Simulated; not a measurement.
System: GaOH$_{5}$, charge 0, singlet. GaOH5 (SMILES O.[GaH3]).
B3LYP-D3(BJ)/def2-TZVP minimum from the program:
```
Ga
H 1 1.5706
H 1 1.5807 2 119.43
H 1 1.5807 2 119.43 3 160.07
O 1 2.2315 2 99.42 3 -99.96
H 5 0.9651 1 109.35 2 121.64
H 5 0.9651 6 106.89 1 -118.26
```

Total energies in cc-pVTZ, 14 correlated electrons, 15 frozen orbitals. Radicals and triplets start from unrestricted determinants; spin-orbit coupling is neglected. Correlated methods leave the cores frozen (noble-gas shells, and filled d and f shells in the p block). No relativity.

```
method    program  energy (Eh)  minus CCSDT(Q) (mEh)
--------  -------  -----------  --------------------
HF        unnamed  -2001.07730                397.68
MP2       unnamed  -2001.43713                 37.86
CCSD      unnamed  -2001.46375                 11.24
CCSD(T)   unnamed  -2001.47408                  0.91
CCSDT(Q)  unnamed  -2001.47499                  0.00
```

Rough core times of the program's runs on a shared machine: CCSD(T) under 20 s, CCSDT(Q) 30 min.
